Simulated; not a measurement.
The numbers below are computed, except where a source is named.
Question: Coulomb parameter of the 5d shell of the lutetium ion Lu+ in the model configuration [Xe] 4f14 5d1 6s1, as a second difference U = [E(n + 0.5) + E(n - 0.5) - 2 E(n)] / (0.5)^2 with all orbitals relaxed. "Bare": the charge of the atom changes with n. "Screened": the 6s shell takes up the change at fixed total charge, which measures U(5d,5d) + U(6s,6s) - 2 U(5d,6s). Code: a radial shooting solver on a logarithmic mesh with Libxc functionals. Model: scalar-relativistic Kohn-Sham, BLYP, spin-unpolarised, spherical densities, finite nucleus; Fermi nuclear charge, rms radius 5.37 fm. Estimate both.

Answer: U(bare) = 7.915 eV, U(screened by 6s) = 0.452 eV, against the Slater integral F0(5d,5d) = 9.894 eV with frozen orbitals.

Run times: 5 timed runs behind this took 0.22 to 0.24 s of wall time each (median 0.23 s), on one thread of Arm Neoverse N1. The hosts were shared with other jobs, which can slow a run.
